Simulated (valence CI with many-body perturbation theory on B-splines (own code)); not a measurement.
**E1 transitions of Th⁸⁵⁺**

Calculated by relativistic CI+MBPT: three valence electrons over a frozen Dirac-Fock core [He], a basis of 11 s, 11 p, 9 d, 7 f, 5 g, 2 h, 1 i functions for each j, with the one-electron correlation potential Σ1, the two-electron term Σ2, the three-electron term Σ3, Breit, model QED; selected CI, second order for the rest (own B-spline code, finite nucleus).

No measured spectrum was set against this ion. As an estimate, large intervals hold to a few tenths of a per cent, small ones and those within an open d or f shell to about a per cent.

Lines 1 to 50 of 269 in falling wavelength, among levels below 186380 × 10³ cm⁻¹, chosen from the strongest by gf and those to the six lowest levels. Wavelengths and rates use the calculated energies. Electric multipoles are in the length gauge, E1 and E2 with the static RPA response of the core. Weak lines are less certain than strong ones. Lines between different terms over intervals too small for the method are left out, as are lines whose strength nearly cancels. The highest levels of a list are the least certain.

Levels are named by their leading jj configuration (3d3/2^4 stands for four electrons in 3d with j = 3/2), which in mixed levels can hold well under half, so a name can repeat and another be missing. Letters in brackets count levels of one name in rising energy.

| λ vac (nm) | Upper | Lower | A (s⁻¹) | log gf | Branch % |
| --- | --- | --- | --- | --- | --- |
| 3.886 | (2s 2p1/2 2p3/2) J=5/2 | (2s^2 2p3/2) J=3/2 | 1.36e+10 | -1.73 | 77.2 |
| 3.749 | (2p1/2^2 3d5/2) J=5/2 | (2p1/2^2 3p3/2) J=3/2 | 2.19e+11 | -0.56 | 0.0 |
| 3.734 | (2s 2p3/2 3d5/2) J=7/2 [a] | (2s 2p3/2 3p3/2) J=5/2 [a] | 1.33e+11 | -0.65 | 0.0 |
| 3.724 | (2p1/2 2p3/2 3d5/2) J=7/2 [b] | (2p1/2 2p3/2 3p3/2) J=5/2 [b] | 1.43e+11 | -0.62 | 0.0 |
| 3.696 | (2p1/2 2p3/2 3d5/2) J=7/2 [a] | (2p1/2 2p3/2 3p3/2) J=5/2 [a] | 2.01e+11 | -0.48 | 0.1 |
| 3.692 | (2s 2p3/2 3d5/2) J=9/2 | (2s 2p3/2 3p3/2) J=7/2 | 2.06e+11 | -0.38 | 17.1 |
| 3.674 | (2s 2p1/2 3d5/2) J=5/2 [a] | (2s 2p1/2 3p3/2) J=3/2 [a] | 2.06e+11 | -0.60 | 0.0 |
| 3.672 | (2p1/2 2p3/2 3d5/2) J=9/2 | (2p1/2 2p3/2 3p3/2) J=7/2 | 1.85e+11 | -0.43 | 0.2 |
| 3.663 | (2s 2p1/2 3d5/2) J=7/2 | (2s 2p1/2 3p3/2) J=5/2 | 1.75e+11 | -0.55 | 0.0 |
| 3.652 | (2s 2p3/2 3d5/2) J=5/2 [b] | (2s 2p3/2 3p3/2) J=3/2 [b] | 1.95e+11 | -0.63 | 0.0 |
| 3.616 | (2s 2p1/2 3d5/2) J=5/2 [b] | (2s 2p1/2 3p3/2) J=3/2 [b] | 1.86e+11 | -0.66 | 0.0 |
| 3.606 | (2s 2p3/2 3d5/2) J=7/2 [b] | (2s 2p3/2 3p3/2) J=5/2 [b] | 2.37e+11 | -0.43 | 0.0 |
| 3.593 | (2s^2 3d5/2) J=5/2 | (2s^2 3p3/2) J=3/2 | 2.41e+11 | -0.55 | 0.0 |
| 3.193 | (2s 2p1/2^2) J=1/2 | (2s^2 2p1/2) J=1/2 | 4.47e+10 | -1.86 | 100.0 |
| 3.121 | (2p1/2^2 2p3/2) J=3/2 | (2s 2p1/2 2p3/2) J=1/2 | 2.13e+10 | -1.90 | 0.0 |
| 2.951 | (2s 2p1/2 2p3/2) J=1/2 | (2s^2 2p3/2) J=3/2 | 3.03e+10 | -2.10 | 0.0 |
| 2.950 | (2s 2p1/2 2p3/2) J=3/2 [b] | (2s^2 2p3/2) J=3/2 | 2.18e+10 | -1.94 | 0.0 |
| 2.488 | (2p1/2^2 2p3/2) J=3/2 | (2s 2p1/2 2p3/2) J=5/2 | 1.21e+11 | -1.35 | 0.2 |
| 2.290 | (2p1/2^2 2p3/2) J=3/2 | (2s 2p1/2 2p3/2) J=3/2 [a] | 2.94e+10 | -2.03 | 0.0 |
| 1.114 | (2p1/2 2p3/2 3d3/2) J=5/2 [b] | (2p1/2 2p3/2 3p1/2) J=3/2 [b] | 3.76e+12 | -0.38 | 0.1 |
| 1.110 | (2s 2p1/2 3d3/2) J=3/2 [b] | (2s 2p1/2 3p1/2) J=1/2 [b] | 3.55e+12 | -0.58 | 0.1 |
| 1.108 | (2p1/2 2p3/2 3d3/2) J=3/2 [b] | (2p1/2 2p3/2 3p1/2) J=3/2 [b] | 3.93e+12 | -0.54 | 0.1 |
| 1.082 | (2s 2p3/2 3d3/2) J=5/2 [a] | (2s 2p3/2 3p1/2) J=3/2 [a] | 3.08e+12 | -0.49 | 0.1 |
| 1.081 | (2s 2p3/2 3d3/2) J=5/2 [a] | (2s 2p3/2 3p1/2) J=5/2 | 3.54e+12 | -0.43 | 0.1 |
| 1.078 | (2s 2p3/2 3d3/2) J=3/2 [b] | (2s 2p3/2 3p1/2) J=1/2 | 3.60e+12 | -0.60 | 0.1 |
| 1.075 | (2s 2p3/2 3d3/2) J=5/2 [b] | (2s 2p3/2 3p1/2) J=3/2 [b] | 6.74e+12 | -0.15 | 0.2 |
| 1.074 | (2s 2p3/2 3d3/2) J=3/2 [a] | (2s 2p3/2 3p1/2) J=3/2 [a] | 5.40e+12 | -0.43 | 0.1 |
| 1.073 | (2s^2 3d3/2) J=3/2 | (2s^2 3p1/2) J=1/2 | 6.55e+12 | -0.34 | 0.2 |
| 1.072 | (2s 2p3/2 3d3/2) J=7/2 | (2s 2p3/2 3p1/2) J=5/2 | 6.66e+12 | -0.04 | 0.2 |
| 1.072 | (2p1/2^2 3d3/2) J=3/2 | (2p1/2^2 3p1/2) J=1/2 | 6.77e+12 | -0.33 | 1.0 |
| 1.070 | (2p1/2 2p3/2 3d3/2) J=5/2 [a] | (2p1/2 2p3/2 3p1/2) J=3/2 [a] | 5.32e+12 | -0.26 | 1.0 |
| 1.068 | (2s 2p1/2 3d3/2) J=3/2 [a] | (2s 2p1/2 3p1/2) J=1/2 [a] | 6.49e+12 | -0.35 | 0.6 |
| 1.066 | (2s 2p3/2 3d3/2) J=1/2 [a] | (2s 2p3/2 3p1/2) J=3/2 [a] | 7.07e+12 | -0.62 | 0.2 |
| 1.065 | (2p1/2 2p3/2 3d3/2) J=7/2 | (2p1/2 2p3/2 3p1/2) J=5/2 | 6.87e+12 | -0.03 | 2.8 |
| 1.065 | (2s 2p1/2 3d3/2) J=5/2 | (2s 2p1/2 3p1/2) J=3/2 | 6.75e+12 | -0.16 | 1.0 |
| 1.064 | (2p1/2 2p3/2 3d3/2) J=3/2 [a] | (2p1/2 2p3/2 3p1/2) J=1/2 | 3.82e+12 | -0.59 | 0.3 |
| 1.062 | (2s 2p3/2 3d3/2) J=1/2 [b] | (2s 2p3/2 3p1/2) J=1/2 | 6.00e+12 | -0.69 | 0.1 |
| 1.061 | (2s 2p3/2 3p3/2) J=3/2 [a] | (2s 2p3/2 3s) J=3/2 [a] | 8.01e+12 | -0.27 | 1.0 |
| 1.061 | (2p1/2 2p3/2 3p3/2) J=3/2 [a] | (2p1/2 2p3/2 3s) J=3/2 [b] | 4.31e+12 | -0.54 | 0.3 |
| 1.058 | (2s 2p1/2 3p3/2) J=3/2 [b] | (2s 2p1/2 3s) J=1/2 [b] | 5.44e+12 | -0.44 | 0.7 |
| 1.055 | (2s 2p1/2 3p3/2) J=1/2 | (2s 2p1/2 3s) J=1/2 [b] | 8.45e+12 | -0.55 | 0.7 |
| 1.055 | (2p1/2 2p3/2 3d3/2) J=1/2 [a] | (2p1/2 2p3/2 3p1/2) J=1/2 | 6.27e+12 | -0.68 | 0.7 |
| 1.054 | (2p1/2 2p3/2 3p3/2) J=7/2 | (2p1/2 2p3/2 3s) J=5/2 | 9.17e+12 | 0.09 | 0.6 |
| 1.052 | (2p1/2 2p3/2 3p3/2) J=5/2 [a] | (2p1/2 2p3/2 3s) J=3/2 [a] | 9.73e+12 | -0.01 | 1.0 |
| 1.051 | (2s 2p3/2 3p3/2) J=5/2 [b] | (2s 2p3/2 3s) J=3/2 [b] | 9.76e+12 | -0.01 | 1.5 |
| 1.048 | (2p1/2 2p3/2 3d3/2) J=5/2 [b] | (2p1/2 2p3/2 3p1/2) J=5/2 | 2.37e+12 | -0.63 | 0.0 |
| 1.047 | (2s 2p1/2 3d3/2) J=3/2 [b] | (2s 2p1/2 3p1/2) J=3/2 | 3.07e+12 | -0.70 | 0.1 |
| 1.041 | (2s 2p3/2 3p3/2) J=7/2 | (2s 2p3/2 3s) J=5/2 | 1.08e+13 | 0.15 | 48.4 |
| 1.039 | (2s 2p3/2 3p3/2) J=5/2 [a] | (2s 2p3/2 3s) J=3/2 [a] | 4.63e+12 | -0.35 | 0.6 |
| 1.033 | (2s 2p3/2 3p3/2) J=1/2 [a] | (2s 2p3/2 3s) J=3/2 [a] | 9.32e+12 | -0.53 | 0.7 |

Task: How does gf follow from A for the line at 1.054 nm?

Result: gf = 1.4992 × (2J+1)_upper × A / σ², with σ = 9487855 cm⁻¹ and 2J+1 = 8: gf = 1.22.

Time and hardware: the run behind this took 96 s (wall time) on one thread of Arm Neoverse V2. The host was shared with other jobs.
